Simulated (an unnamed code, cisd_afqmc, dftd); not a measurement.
System: H$_{2}$SO$_{4}$, charge 0, singlet. H2SO4 (SMILES S(=O)(O)(=O)O).
B3LYP-D3(BJ)/def2-TZVP minimum from the unnamed code:
```xyz
7

O     -0.5740     1.3470     0.3231
S     -0.0858    -0.1333    -0.0121
O     -0.5763    -0.4966    -1.2958
O     -0.3152    -0.8883     1.1702
O      1.4851     0.0684    -0.1947
H     -0.6957     1.8369    -0.5051
H      1.9113     0.0515     0.6764
```
Charge 0, spin multiplicity 1.

Quantity: enthalpy of formation at 298 K (by atomisation, with harmonic B3LYP-D3(BJ) thermal terms and the atoms' measured values of the G2/97 table; no spin-orbit terms), in kcal/mol. Open shells are spin-unrestricted; no spin-orbit coupling. Cores are frozen in correlated methods. Rows without X2C or -DK are non-relativistic. The Monte Carlo rows (phaseless AFQMC, CISD trial, step 0.005/hartree) carry one-sigma bars that omit the constraint's bias. Outlying blocks are dropped, and bars are widened where a walk drifts. Over all cases where full CI ran beside it in this data, AFQMC minus full CI had a median of +0.1 mEh and passed +0.4 mEh in a tenth of the cases. CBS(X,Y): correlation extrapolated as X^-3, Hartree-Fock from the larger set. A bracket is a step between two methods taken in the basis named. Functionals run without relativity, which enters their misses. 'core' is core correlation in cc-pwCVTZ (1s frozen past Ne), 'X2C' scalar relativity in cc-pVTZ-DK, both at CCSD(T). For partners of very few electrons the exact lower level stands in for a higher one.

| level | program | enthalpy of formation at 298 K (kcal/mol) | difference against the last row |
|---|---|---|---|
| PBE/def2-TZVPD | unnamed code | -198.0 | -22.5 |
| B3LYP-D3(BJ)/def2-TZVPD | unnamed code + dftd3 | -159.0 | 16.5 |
| B3LYP-D4/def2-TZVPD | unnamed code + dftd4 | -158.9 | 16.6 |
| CCSD/cc-pV(D+d)Z | unnamed code | -55.0 | 120.5 |
| CCSDT(Q)/cc-pV(D+d)Z | unnamed code | -69.6 | 105.9 |
| CCSD(T)/CBS(cc-pV(T+d)Z,cc-pV(Q+d)Z) + [AFQMC/CISD - CCSD(T)]/cc-pV(T+d)Z + core + X2C | unnamed code + cisd_afqmc | -174.4 ± 0.3 | 1.1 |
| CCSD(T)/CBS(cc-pV(T+d)Z,cc-pV(Q+d)Z) + [CCSDT(Q) - CCSD(T)]/cc-pV(D+d)Z + core + X2C | unnamed code | -175.5 | 0.0 |
